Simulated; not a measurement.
No3+, 99 electrons, occupied as [Hg] 5f13 6p5 6d1 (not the ground configuration). Method: Dirac Kohn-Sham, PBE, spin-unpolarised, spherical densities, point nucleus; open shells fill j = l - 1/2 first; computed with a radial shooting solver on a logarithmic mesh with Libxc functionals.

Normalised radial functions P(r) = r R(r) (large component), r in bohr:

```
   r/bohr * 6p3/2 (the largest magnitude, 0.881, reaches the edge; | marks zero)
 0.001062                             *
 0.001676                             *
 0.002644                             *
 0.004205                             |*
 0.006634                             |*
  0.01047                             |  *
  0.01665                             |   *
  0.02627                             |    *
  0.04144                             |   *
  0.06591                          *  |
    0.104                      *      |
   0.1641                             | *
   0.2609                             |         *
   0.4117                    *        |
   0.6495                   *         |
    1.033                             |                    *
     1.63                             |                          *
    2.572                             |          *
     4.09                             |*
    6.453                             *
```

6p3/2: eigenvalue -52.436 eV, 4 radial nodes at r = 0.0547, 0.153, 0.344, 0.761 bohr, <r> = 1.57 bohr, 90 % of the charge inside 2.26 bohr.

Cost: the calculation behind this took 0.27 s (wall time) on one thread (processor not recorded).
